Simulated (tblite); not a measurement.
A geometry optimisation, step by step.

C4H11GaN2.
Atom-mapped SMILES: `[CH2:1]=[CH:2][Ga:3]([NH:4][CH3:5])[NH:6][CH3:7]` (hydrogens: H8, H9 on C1; H10 on C2; H11 on N4; H12, H13, H14 on C5; H15 on N6; H16, H17, H18 on C7)

Computed with GFN2-xTB (tblite), gas phase: L-BFGS steps from a force-field or distance-geometry start until the largest atomic force falls under 0.01 eV/Å. 5 of its 217 geometries are shown.

Step 0: E = -574.1898 eV, largest atomic force 1.690 eV/Å
```
atom  x, y, z in Å  |  force x, y, z in eV/Å
C1     -1.174    2.025   -1.966   -0.289   0.905  -0.483
C2     -0.160    1.496   -1.345    0.869  -1.396   0.392
Ga3     0.158   -0.311   -0.413   -0.511   0.023   1.242
N4      1.669   -0.652    0.866   -0.997   0.209  -0.288
C5      2.953   -0.045    0.553   -0.221   1.351   0.668
N6     -1.422   -0.683    0.591    0.067   1.126   0.209
C7     -2.106   -1.945    0.662   -0.732  -0.400   1.011
H8     -2.131    1.560   -2.111   -0.028  -0.205  -0.015
H9     -1.054    3.030   -2.366   -0.319   0.057  -0.003
H10     0.782    1.988   -1.197    0.312   0.788  -0.297
H11     1.239   -0.007    1.578    0.351  -0.746  -0.303
H12     3.494   -0.552   -0.249   -0.180   0.083   0.241
H13     3.522   -0.029    1.505    0.202  -0.102  -0.597
H14     2.722    1.028    0.299    0.975  -0.575  -0.186
H15    -1.576   -0.102    1.457    0.404  -0.945  -0.967
H16    -1.542   -2.742    1.206   -0.120   0.237  -0.508
H17    -2.363   -2.265   -0.363    0.064  -0.088   0.536
H18    -3.019   -1.786    1.283    0.153  -0.322  -0.650
```

Step 54: E = -575.2913 eV, largest atomic force 0.087 eV/Å
```
atom  x, y, z in Å  |  force x, y, z in eV/Å
C1     -1.141    1.929   -1.956   -0.003  -0.004  -0.005
C2     -0.032    1.572   -1.325   -0.025   0.059   0.057
Ga3    -0.067    0.250    0.198   -0.062   0.003   0.005
N4      1.537   -0.310    0.937   -0.043  -0.011  -0.028
C5      2.894    0.061    0.553   -0.015   0.010   0.004
N6     -1.710   -0.422    0.834   -0.015   0.008  -0.041
C7     -2.047   -1.829    0.605    0.028  -0.028  -0.004
H8     -2.102    1.516   -1.680   -0.004   0.003   0.036
H9     -1.148    2.642   -2.771    0.001  -0.008  -0.024
H10     0.920    2.004   -1.628   -0.010  -0.032   0.013
H11     1.540   -1.160    1.491    0.031  -0.012   0.014
H12     3.313   -0.607   -0.207    0.060  -0.048   0.040
H13     3.551    0.059    1.427    0.046   0.001   0.005
H14     2.881    1.070    0.143   -0.013   0.032  -0.033
H15    -1.974   -0.176    1.786    0.068   0.030  -0.017
H16    -1.455   -2.538    1.198   -0.001   0.010   0.068
H17    -1.866   -2.055   -0.447   -0.049  -0.026  -0.053
H18    -3.104   -2.001    0.830    0.006   0.013  -0.039
```

Step 108: E = -575.3359 eV, largest atomic force 0.053 eV/Å
```
atom  x, y, z in Å  |  force x, y, z in eV/Å
C1     -1.183    2.049   -1.801    0.010   0.002   0.004
C2     -0.024    1.656   -1.292   -0.020   0.010   0.014
Ga3    -0.016    0.194    0.091   -0.017   0.005   0.024
N4      1.568   -0.380    0.847    0.007  -0.026  -0.046
C5      2.936    0.004    0.518    0.010  -0.008  -0.023
N6     -1.695   -0.489    0.580   -0.018  -0.001   0.003
C7     -2.041   -1.911    0.623    0.011   0.001   0.003
H8     -2.108    1.582   -1.490   -0.003   0.010  -0.018
H9     -1.266    2.837   -2.539   -0.001   0.002  -0.010
H10     0.899    2.133   -1.611    0.005  -0.006   0.003
H11     1.559   -1.116    1.547    0.008   0.012   0.030
H12     3.537   -0.864    0.223    0.007   0.021  -0.004
H13     3.433    0.499    1.361   -0.011  -0.031   0.004
H14     2.911    0.703   -0.319    0.010   0.001   0.013
H15    -2.090   -0.033    1.401   -0.024  -0.006  -0.014
H16    -1.611   -2.454    1.475    0.009   0.018  -0.003
H17    -1.688   -2.384   -0.296    0.008   0.006   0.029
H18    -3.130   -2.019    0.670    0.008  -0.012  -0.009
```

Step 162: E = -575.4344 eV, largest atomic force 0.092 eV/Å
```
atom  x, y, z in Å  |  force x, y, z in eV/Å
C1     -1.163    2.388   -1.760   -0.005  -0.021   0.022
C2     -0.084    1.914   -1.155   -0.032  -0.002  -0.013
Ga3    -0.126    0.254   -0.021   -0.018  -0.016   0.013
N4      1.403   -0.545    0.625    0.051   0.026  -0.001
C5      2.798   -0.223    0.350    0.028   0.007   0.001
N6     -1.676   -0.688    0.294    0.018  -0.006   0.003
C7     -1.745   -1.979    0.970   -0.052   0.035   0.068
H8     -2.119    1.886   -1.685   -0.018  -0.020   0.001
H9     -1.153    3.289   -2.359    0.015   0.030  -0.025
H10     0.861    2.444   -1.250    0.030   0.018  -0.008
H11     1.330   -1.104    1.468    0.003  -0.042   0.016
H12     3.384   -1.136    0.195   -0.010   0.009  -0.014
H13     3.268    0.347    1.161   -0.012  -0.004  -0.014
H14     2.852    0.372   -0.565   -0.004   0.012   0.019
H15    -2.583   -0.234    0.296    0.000   0.011  -0.021
H16    -2.078   -1.892    2.011   -0.012  -0.009  -0.008
H17    -0.751   -2.426    0.964    0.050  -0.030  -0.011
H18    -2.427   -2.659    0.449   -0.031   0.004  -0.027
```

Step 216: E = -575.4517 eV, largest atomic force 0.008 eV/Å
```
atom  x, y, z in Å  |  force x, y, z in eV/Å
C1     -1.145    2.286   -1.786    0.007  -0.001   0.000
C2     -0.070    1.866   -1.135   -0.004   0.004   0.005
Ga3    -0.081    0.196   -0.016    0.006  -0.005   0.000
N4      1.479   -0.539    0.615    0.000   0.000   0.000
C5      2.852   -0.121    0.358   -0.004  -0.002   0.005
N6     -1.652   -0.700    0.310   -0.004  -0.006   0.002
C7     -1.861   -1.952    1.028   -0.005   0.001  -0.001
H8     -2.080    1.743   -1.745   -0.002   0.004   0.000
H9     -1.148    3.184   -2.392   -0.006   0.002  -0.001
H10     0.852    2.440   -1.203    0.001  -0.004  -0.006
H11     1.455   -1.309    1.275   -0.004   0.002  -0.003
H12     3.442   -0.934   -0.081    0.005   0.000  -0.006
H13     3.355    0.210    1.274    0.004   0.004   0.006
H14     2.844    0.711   -0.348    0.000  -0.004  -0.001
H15    -2.530   -0.205    0.195    0.002  -0.001   0.001
H16    -2.273   -1.795    2.033    0.001  -0.003  -0.006
H17    -0.903   -2.465    1.127   -0.002   0.004   0.004
H18    -2.543   -2.609    0.478    0.005   0.005   0.001
```

**Question.** Summarise the path.

**Answer.** The energy falls by 29.10 kcal/mol from step 0 to step 216; nine tenths of that is first reached at step 85. It rises by more than 0.2 meV at steps 75, 130, 131, 135 and 144. The largest force goes from 1.690 to 0.008 eV/Å. Among the bonds Ga3–N4 changes most, from 2.008 to 1.836 Å; the atoms move by 0.908 Å rms after alignment.

**Question.** Follow the three bonds and two angles with the largest change from start to end.

**Answer.** 
```json
{"step": "0", "E above end (kcal/mol)": "29.10", "largest force (eV/Å)": "1.690", "Ga3–N4 (Å)": "2.008", "Ga3–N6 (Å)": "1.908", "C2–Ga3 (Å)": "2.058", "Ga3–N4–H11 (°)": "91.1", "Ga3–C2–H10 (°)": "101.8"}
{"step": "9", "E above end (kcal/mol)": "12.93", "largest force (eV/Å)": "0.425", "Ga3–N4 (Å)": "1.910", "Ga3–N6 (Å)": "1.895", "C2–Ga3 (Å)": "1.997", "Ga3–N4–H11 (°)": "97.5", "Ga3–C2–H10 (°)": "113.4"}
{"step": "19", "E above end (kcal/mol)": "9.65", "largest force (eV/Å)": "0.337", "Ga3–N4 (Å)": "1.880", "Ga3–N6 (Å)": "1.900", "C2–Ga3 (Å)": "2.038", "Ga3–N4–H11 (°)": "114.5", "Ga3–C2–H10 (°)": "116.1"}
{"step": "28", "E above end (kcal/mol)": "6.83", "largest force (eV/Å)": "0.322", "Ga3–N4 (Å)": "1.862", "Ga3–N6 (Å)": "1.870", "C2–Ga3 (Å)": "2.014", "Ga3–N4–H11 (°)": "117.3", "Ga3–C2–H10 (°)": "119.1"}
{"step": "38", "E above end (kcal/mol)": "4.89", "largest force (eV/Å)": "0.217", "Ga3–N4 (Å)": "1.881", "Ga3–N6 (Å)": "1.891", "C2–Ga3 (Å)": "2.017", "Ga3–N4–H11 (°)": "114.6", "Ga3–C2–H10 (°)": "117.7"}
{"step": "47", "E above end (kcal/mol)": "4.06", "largest force (eV/Å)": "0.146", "Ga3–N4 (Å)": "1.863", "Ga3–N6 (Å)": "1.883", "C2–Ga3 (Å)": "2.007", "Ga3–N4–H11 (°)": "115.5", "Ga3–C2–H10 (°)": "117.1"}
{"step": "56", "E above end (kcal/mol)": "3.63", "largest force (eV/Å)": "0.118", "Ga3–N4 (Å)": "1.854", "Ga3–N6 (Å)": "1.884", "C2–Ga3 (Å)": "2.018", "Ga3–N4–H11 (°)": "119.2", "Ga3–C2–H10 (°)": "119.6"}
{"step": "66", "E above end (kcal/mol)": "3.36", "largest force (eV/Å)": "0.066", "Ga3–N4 (Å)": "1.847", "Ga3–N6 (Å)": "1.882", "C2–Ga3 (Å)": "2.012", "Ga3–N4–H11 (°)": "120.8", "Ga3–C2–H10 (°)": "119.7"}
{"step": "75", "E above end (kcal/mol)": "3.05", "largest force (eV/Å)": "0.187", "Ga3–N4 (Å)": "1.846", "Ga3–N6 (Å)": "1.882", "C2–Ga3 (Å)": "2.008", "Ga3–N4–H11 (°)": "119.6", "Ga3–C2–H10 (°)": "119.9"}
{"step": "85", "E above end (kcal/mol)": "2.91", "largest force (eV/Å)": "0.037", "Ga3–N4 (Å)": "1.851", "Ga3–N6 (Å)": "1.883", "C2–Ga3 (Å)": "2.011", "Ga3–N4–H11 (°)": "118.9", "Ga3–C2–H10 (°)": "119.8"}
{"step": "94", "E above end (kcal/mol)": "2.86", "largest force (eV/Å)": "0.026", "Ga3–N4 (Å)": "1.851", "Ga3–N6 (Å)": "1.880", "C2–Ga3 (Å)": "2.014", "Ga3–N4–H11 (°)": "119.7", "Ga3–C2–H10 (°)": "119.8"}
{"step": "103", "E above end (kcal/mol)": "2.73", "largest force (eV/Å)": "0.067", "Ga3–N4 (Å)": "1.846", "Ga3–N6 (Å)": "1.878", "C2–Ga3 (Å)": "2.012", "Ga3–N4–H11 (°)": "119.6", "Ga3–C2–H10 (°)": "120.7"}
{"step": "113", "E above end (kcal/mol)": "2.56", "largest force (eV/Å)": "0.084", "Ga3–N4 (Å)": "1.845", "Ga3–N6 (Å)": "1.874", "C2–Ga3 (Å)": "2.011", "Ga3–N4–H11 (°)": "121.3", "Ga3–C2–H10 (°)": "121.4"}
{"step": "122", "E above end (kcal/mol)": "2.25", "largest force (eV/Å)": "0.198", "Ga3–N4 (Å)": "1.849", "Ga3–N6 (Å)": "1.872", "C2–Ga3 (Å)": "2.009", "Ga3–N4–H11 (°)": "120.0", "Ga3–C2–H10 (°)": "120.7"}
{"step": "131", "E above end (kcal/mol)": "2.24", "largest force (eV/Å)": "0.570", "Ga3–N4 (Å)": "1.853", "Ga3–N6 (Å)": "1.859", "C2–Ga3 (Å)": "2.026", "Ga3–N4–H11 (°)": "120.3", "Ga3–C2–H10 (°)": "121.4"}
{"step": "141", "E above end (kcal/mol)": "1.20", "largest force (eV/Å)": "0.435", "Ga3–N4 (Å)": "1.850", "Ga3–N6 (Å)": "1.842", "C2–Ga3 (Å)": "2.014", "Ga3–N4–H11 (°)": "117.6", "Ga3–C2–H10 (°)": "119.7"}
{"step": "150", "E above end (kcal/mol)": "0.75", "largest force (eV/Å)": "0.095", "Ga3–N4 (Å)": "1.852", "Ga3–N6 (Å)": "1.840", "C2–Ga3 (Å)": "2.013", "Ga3–N4–H11 (°)": "116.3", "Ga3–C2–H10 (°)": "118.9"}
{"step": "160", "E above end (kcal/mol)": "0.44", "largest force (eV/Å)": "0.144", "Ga3–N4 (Å)": "1.840", "Ga3–N6 (Å)": "1.840", "C2–Ga3 (Å)": "2.008", "Ga3–N4–H11 (°)": "118.4", "Ga3–C2–H10 (°)": "117.9"}
{"step": "169", "E above end (kcal/mol)": "0.32", "largest force (eV/Å)": "0.043", "Ga3–N4 (Å)": "1.842", "Ga3–N6 (Å)": "1.843", "C2–Ga3 (Å)": "2.014", "Ga3–N4–H11 (°)": "118.9", "Ga3–C2–H10 (°)": "117.4"}
{"step": "178", "E above end (kcal/mol)": "0.15", "largest force (eV/Å)": "0.050", "Ga3–N4 (Å)": "1.838", "Ga3–N6 (Å)": "1.835", "C2–Ga3 (Å)": "2.013", "Ga3–N4–H11 (°)": "118.6", "Ga3–C2–H10 (°)": "117.6"}
{"step": "188", "E above end (kcal/mol)": "0.09", "largest force (eV/Å)": "0.050", "Ga3–N4 (Å)": "1.838", "Ga3–N6 (Å)": "1.838", "C2–Ga3 (Å)": "2.010", "Ga3–N4–H11 (°)": "119.7", "Ga3–C2–H10 (°)": "117.9"}
{"step": "197", "E above end (kcal/mol)": "0.03", "largest force (eV/Å)": "0.027", "Ga3–N4 (Å)": "1.836", "Ga3–N6 (Å)": "1.838", "C2–Ga3 (Å)": "2.011", "Ga3–N4–H11 (°)": "120.2", "Ga3–C2–H10 (°)": "118.5"}
{"step": "207", "E above end (kcal/mol)": "0.01", "largest force (eV/Å)": "0.021", "Ga3–N4 (Å)": "1.837", "Ga3–N6 (Å)": "1.839", "C2–Ga3 (Å)": "2.010", "Ga3–N4–H11 (°)": "120.1", "Ga3–C2–H10 (°)": "118.5"}
{"step": "216", "E above end (kcal/mol)": "0.00", "largest force (eV/Å)": "0.008", "Ga3–N4 (Å)": "1.836", "Ga3–N6 (Å)": "1.838", "C2–Ga3 (Å)": "2.010", "Ga3–N4–H11 (°)": "120.5", "Ga3–C2–H10 (°)": "118.6"}
```

The cost below is that of the whole relaxation. Hardware: one thread of an Arm Neoverse N1, shared host with 64 logical CPUs at a one-minute load of 58. Cost: 2.5 s of wall time.
